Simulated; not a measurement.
Results of a calculation; reference values are marked as such.
Polarisability of the fermium ion Fm3+, [Rn] 5f11, at imaginary frequency. Level of theory: scalar-relativistic Kohn-Sham, LDA (Slater exchange, Perdew-Wang correlation), spin-polarised, spherical densities, finite nucleus; open shells are filled with parallel spins first (spin-orbit coupling, left out, can overturn this in heavy ions); Fermi nuclear charge, rms radius 5.89 fm (estimated from 0.836 A^(1/3) + 0.57 fm) (a radial shooting solver on a logarithmic mesh with Libxc functionals). Response by self-consistent Sternheimer equations with the Hartree and adiabatic LDA kernel, the relativistic mass of each level held fixed and spin-orbit coupling left out.

w (hartree)  alpha1(iw) (bohr^3)
0.00266                    6.892
0.0143                     6.891
0.0360                     6.881
0.0697                     6.851
0.118                      6.778
0.186                      6.627
0.280                      6.354
0.413                      5.920
0.605                      5.297
0.892                      4.460
1.35                       3.413
2.12                       2.272
3.59                       1.244
6.94                      0.4999
17.5                      0.1145

Static values: alpha1 = 6.892 bohr^3 (1.021 angstrom^3; uncoupled 15.17). C6 = 48.50, triple-dipole C9 = 226.5 atomic units. One-pole (London) frequency 4 C6 / (3 alpha1^2) = 1.361 hartree, against 1.257 for minus the highest occupied eigenvalue.

Timing: the calculation behind this needed 3.7 s of wall time on one thread (processor not recorded).
